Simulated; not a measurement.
Species: Po2+. Configuration: [Hg] 6p2 (the NIST ground configuration).

All-electron calculation, Dirac Kohn-Sham, LDA (Slater exchange, Perdew-Wang correlation), spin-unpolarised, spherical densities, finite nucleus; open shells are shared between the two j in proportion to 2j + 1; Fermi nuclear charge, rms radius 5.5628 fm. Program: a radial shooting solver on a logarithmic mesh with Libxc functionals.

Energy parts (hartree):
total: -22227.6170
kinetic: 26073.5669
electron-nucleus: -56375.9932
Hartree: 8469.3762
exchange-correlation: -394.5670

Orbitals (lengths in bohr, moments of r in powers of bohr; r(90%) holds 90 % of the orbital's charge):
orbital      occ.  eigenvalue (hartree)   <1/r>  r(90%)      <r^2>  small-component weight
1s1/2           2             -3417.021   105.0  0.0286  0.0003362                1.03e-01
2s1/2           2             -616.8156   26.09   0.102   0.005025                2.39e-02
2p1/2           2             -593.4304   26.07  0.0887   0.003519                2.40e-02
2p3/2           4             -503.2649   20.52   0.101   0.004697                2.10e-02
3s1/2           2             -150.1837   9.560   0.248    0.03254                8.07e-03
3p1/2           2             -139.5011   9.479   0.240    0.02947                8.03e-03
3p3/2           4             -119.2481   8.022   0.263    0.03576                7.14e-03
3d3/2           4             -101.6093   7.926   0.237    0.02717                7.04e-03
3d5/2           6             -97.32827   7.607   0.243    0.02886                6.80e-03
4s1/2           2             -35.41258   4.073   0.531     0.1549                2.82e-03
4p1/2           2             -30.73298   3.967   0.538     0.1564                2.72e-03
4p3/2           4             -25.69880   3.460   0.587     0.1870                2.38e-03
4d3/2           4             -18.05165   3.269   0.607     0.1923                2.17e-03
4d5/2           6             -17.11195   3.156   0.623     0.2027                2.09e-03
4f5/2           6              -7.15422   2.836   0.673     0.2162                1.73e-03
4f7/2           8              -6.93434   2.794   0.682     0.2223                1.70e-03
5s1/2           2              -6.97501   1.723    1.15     0.7340                7.95e-04
5p1/2           2              -5.31856   1.604    1.23     0.8297                7.07e-04
5p3/2           4              -4.31129   1.418    1.36      1.009                5.95e-04
5d3/2           4              -1.96990   1.148    1.71      1.515                4.06e-04
5d5/2           6              -1.84160   1.106    1.77      1.621                3.81e-04
5f5/2           0              -0.19148  0.2778    7.38      25.60                2.28e-05
5f7/2           0              -0.19065  0.2744    7.43      25.99                2.20e-05
6s1/2           2              -1.25832  0.6569    2.83      4.353                1.47e-04
6p1/2    0.666667              -0.87752  0.5585    3.33      5.909                1.07e-04
6p3/2     1.33333              -0.75708  0.4970    3.68      7.266                8.72e-05
7s1/2           0              -0.38989  0.2859    6.32      22.28                3.50e-05

The highest occupied level is 6p3/2 at -20.601 eV. The density falls to 0.001 e/bohr^3 at r = 4.01 bohr. For comparison, the ionisation energy in NIST's Atomic Spectra Database is 27 eV (semi-empirical). In exact Kohn-Sham theory the highest level is minus the ionisation energy, but local and semilocal functionals leave it too shallow, through self-interaction and a potential that decays too fast; potentials with the right tail come closer.

Beside tabulated values, note that spin-unpolarised runs miss the spin-polarisation part of the exchange energy of open shells.

Cost: the run behind this took 0.2 s of wall time on one thread (processor not recorded).
